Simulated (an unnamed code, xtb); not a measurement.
**CH9NSSi2: 5 structures ranked**

5 gas-phase structures of CH9NSSi2, from a drawn sample of its isomers (lower ones may exist). Each was relaxed with GFN2-xTB; where two conformers were screened, the lower at r2SCAN-D4/def2-SVP is listed:

A. `CS[SiH2]N[SiH3]`, a singlet
B. `CN([SiH3])[SiH2]S`, a singlet
C. `C[Si@H](S)N[SiH3]`, a singlet
D. `C[Si@H](N)S[SiH3]`, a singlet
E. `C[SiH2]N[SiH2]S`, a singlet

Estimate their order in r2SCAN-D4/def2-SVP energy at these geometries, lowest first.

Calculated order at r2SCAN-D4/def2-SVP: D (0.0), C (5.5), E (17.3), A (68.8), B (84.8) kJ/mol.

Energies above the lowest of each column, in kJ/mol; the last columns are at PBE0-D3(BJ)/def2-SVP geometries and were run for some of them only (a dash: not run or not comparable):

```json
{"structure": "D", "GFN2-xTB": "20.4", "HF/STO-3G": "4.5", "r2SCAN-D4/def2-SVP": "0.0", "PBE0-D3(BJ)/def2-SVP": "0.0", "CCSD(T)/def2-SVP + ΔMP2/def2-TZVPP": "0.0"}
{"structure": "C", "GFN2-xTB": "13.7", "HF/STO-3G": "0.0", "r2SCAN-D4/def2-SVP": "5.5", "PBE0-D3(BJ)/def2-SVP": "11.8", "CCSD(T)/def2-SVP + ΔMP2/def2-TZVPP": "4.6"}
{"structure": "E", "GFN2-xTB": "7.2", "HF/STO-3G": "6.7", "r2SCAN-D4/def2-SVP": "17.3", "PBE0-D3(BJ)/def2-SVP": "19.2", "CCSD(T)/def2-SVP + ΔMP2/def2-TZVPP": "–"}
{"structure": "A", "GFN2-xTB": "12.3", "HF/STO-3G": "38.0", "r2SCAN-D4/def2-SVP": "68.8", "PBE0-D3(BJ)/def2-SVP": "–", "CCSD(T)/def2-SVP + ΔMP2/def2-TZVPP": "–"}
{"structure": "B", "GFN2-xTB": "0.0", "HF/STO-3G": "61.1", "r2SCAN-D4/def2-SVP": "84.8", "PBE0-D3(BJ)/def2-SVP": "–", "CCSD(T)/def2-SVP + ΔMP2/def2-TZVPP": "–"}
```

CCSD(T)/def2-SVP + ΔMP2/def2-TZVPP puts D lowest of those it was run on; GFN2-xTB picks B, HF/STO-3G picks C. Some further structures that were screened fall inside this span and aren't listed. Flexible structures stand in one conformer each, not always the lowest. Frequencies (GFN2-xTB) were run for C, D alone. ΔMP2 is the change of the MP2 energy from the smaller to the larger basis.

Over these structures GFN2-xTB departs from r2SCAN-D4/def2-SVP by 36.9 kJ/mol on average once a common shift is removed. The r2SCAN-D4/def2-SVP energy: about 2.4 s on a shared host (unnamed code).

Hardware for the timed runs behind this: 2 threads of AMD EPYC 7R43 (Zen 3). The machines were shared, and the unnamed code was a development build.
